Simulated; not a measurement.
Problem. U2+, configuration [Rn] 5f4 (the NIST ground configuration). Method: Dirac Kohn-Sham, BLYP, spin-unpolarised, spherical densities, finite nucleus; open shells fill j = l - 1/2 first; Fermi nuclear charge, rms radius 5.8571 fm; computed with a radial shooting solver on a logarithmic mesh with Libxc functionals. Some entries of the table are withheld. Estimate them.

| orbital | occ. | eigenvalue (hartree) | <1/r> (bohr^-1) | <r> (bohr) |
|---|---|---|---|---|
| 1s1/2 | 2 | -4250.557 | 122.4 | 0.01366 |
| 2s1/2 | 2 | -794.1665 | 30.96 | 0.05655 |
| 2p1/2 | 2 | -766.6722 | 30.95 | 0.04576 |
| 2p3/2 | 4 | -626.0075 | 22.79 | 0.05599 |
| 3s1/2 | 2 | -200.6790 | 11.27 | 0.1472 |
| 3p1/2 | 2 | -187.9833 | 11.19 | 0.1382 |
| 3p3/2 | 4 | -155.5767 | 9.030 | 0.1566 |
| 3d3/2 | 4 | -135.1442 | (1) | 0.1351 |
| 3d5/2 | 6 | -128.5660 | (2) | 0.1405 |
| 4s1/2 | 2 | (3) | 4.831 | 0.3202 |
| 4p1/2 | 2 | -45.57464 | 4.725 | 0.3183 |
| 4p3/2 | 4 | -37.12654 | 3.982 | 0.3549 |
| 4d3/2 | 4 | -27.86994 | 3.802 | 0.3517 |
| 4d5/2 | 6 | -26.31570 | 3.649 | 0.3626 |
| 4f5/2 | 6 | -14.15056 | (4) | 0.3521 |
| 4f7/2 | 8 | -13.74579 | (5) | 0.3575 |
| 5s1/2 | 2 | -11.62591 | 2.142 | 0.6683 |
| 5p1/2 | 2 | -9.38680 | 2.031 | (6) |
| 5p3/2 | 4 | -7.39103 | 1.755 | (7) |
| 5d3/2 | 4 | -4.10208 | 1.529 | 0.8709 |
| 5d5/2 | 6 | -3.80773 | 1.471 | 0.8997 |
| 6s1/2 | 2 | -2.10919 | 0.8925 | 1.490 |
| 6p1/2 | 2 | -1.47462 | 0.7859 | 1.673 |
| 6p3/2 | 4 | -1.16193 | 0.6713 | 1.916 |
| 5f5/2 | 4 | -0.48889 | 0.8854 | 1.541 |
| 5f7/2 | 0 | -0.46099 | 0.8567 | 1.598 |

Solution. 
(1) 3d3/2 <1/r> (bohr^-1): 8.934
(2) 3d5/2 <1/r> (bohr^-1): 8.499
(3) 4s1/2 eigenvalue (hartree): -51.33138
(4) 4f5/2 <1/r> (bohr^-1): 3.382
(5) 4f7/2 <1/r> (bohr^-1): 3.324
(6) 5p1/2 <r> (bohr): 0.6953
(7) 5p3/2 <r> (bohr): 0.7750

Timing: the calculation behind this needed 0.17 s of wall time on one thread (processor not recorded).
